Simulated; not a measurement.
The numbers below are computed, except where a source is named.
All-electron atom: Am in [Rn] 5f7 7s2. Code: a radial shooting solver on a logarithmic mesh with Libxc functionals. Model: scalar-relativistic Kohn-Sham, TASK exchange with Perdew-Wang LDA correlation, spin-polarised, spherical densities, finite nucleus; open shells are filled with parallel spins first (spin-orbit coupling, left out, can overturn this in heavy ions); meta-GGA in the generalised Kohn-Sham scheme; Fermi nuclear charge, rms radius 5.9048 fm.

Unscreened Slater integrals over Kohn-Sham orbitals (cm^-1). They are taken over the spin-up orbitals.

\begin{tabular}{lr}
integral & value \\ \hline
F0(5f,5f) & 155160 \\
F2(5f,5f) & 75819 \\
F4(5f,5f) & 49064 \\
F6(5f,5f) & 35860 \\
F0(5f,7s) & 61313 \\
G3(5f,7s) & 3340.1 \\
F0(5f,6p) & 127800 \\
F2(5f,6p) & 57405 \\
G2(5f,6p) & 39613 \\
G4(5f,6p) & 28886 \\
F0(5f,6s) & 146600 \\
G3(5f,6s) & 47066 \\
F0(7s,7s) & 47977 \\
F0(7s,6p) & 59900 \\
G1(7s,6p) & 4948.6 \\
F0(7s,6s) & 61042 \\
G0(7s,6s) & 2045.8 \\
F0(6p,6p) & 114990 \\
F2(6p,6p) & 62465 \\
F0(6p,6s) & 125880 \\
G1(6p,6s) & 77859 \\
F0(6s,6s) & 142110 \\
\end{tabular}

Derived for the open shells (J is the average intra-shell exchange parameter used in DFT+U). 5f: F4/F2 = 0.647, F6/F2 = 0.473, J = (286 F2 + 195 F4 + 250 F6)/6435 = 6250 cm^-1.

Timing: the run behind this took 0.5 s (wall time) on one thread of Arm Neoverse N1. The host was shared with other jobs, which can slow a run.
